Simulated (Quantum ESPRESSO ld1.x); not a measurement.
No+, 101 electrons, occupied as [Rn] 5f12 6d1 7s1 7p1 (not the ground configuration). Method: Dirac Kohn-Sham, PBE, spin-unpolarised, spherical densities, point nucleus; open shells fill j = l - 1/2 first; computed with ld1.x of Quantum ESPRESSO 7.5.

Normalised radial functions P(r) = r R(r) (large component), r in bohr:

```
   r/bohr * 6p1/2 (the largest magnitude, 1.01, reaches the edge; | marks zero)
 0.002144                             |*
 0.002953                             |*
 0.004099                             | *
  0.00569                             |  *
 0.007899                             |  *
  0.01097                             |   *
   0.0151                             |    *
  0.02096                             |     *
   0.0291                             |   *
   0.0404                             |*
  0.05608                         *   |
  0.07723                      *      |
   0.1072                        *    |
   0.1488                             |   *
   0.2066                             |          *
   0.2845                             | *
    0.395                *            |
   0.5483                  *          |
   0.7611                             |          *
    1.057                             |                          *
    1.455                             |                       *
     2.02                             |           *
    2.804                             |  *
    3.892                             *
    5.403                             *
    7.441                             *
    10.33                             *
    14.34                             *
```

6p1/2: eigenvalue -55.529 eV, 4 radial nodes at r = 0.0434, 0.130, 0.300, 0.660 bohr, <r> = 1.31 bohr, 90 % of the charge inside 1.88 bohr.

Cost: the run behind this took 1.2 s (wall time) on one thread (processor not recorded).
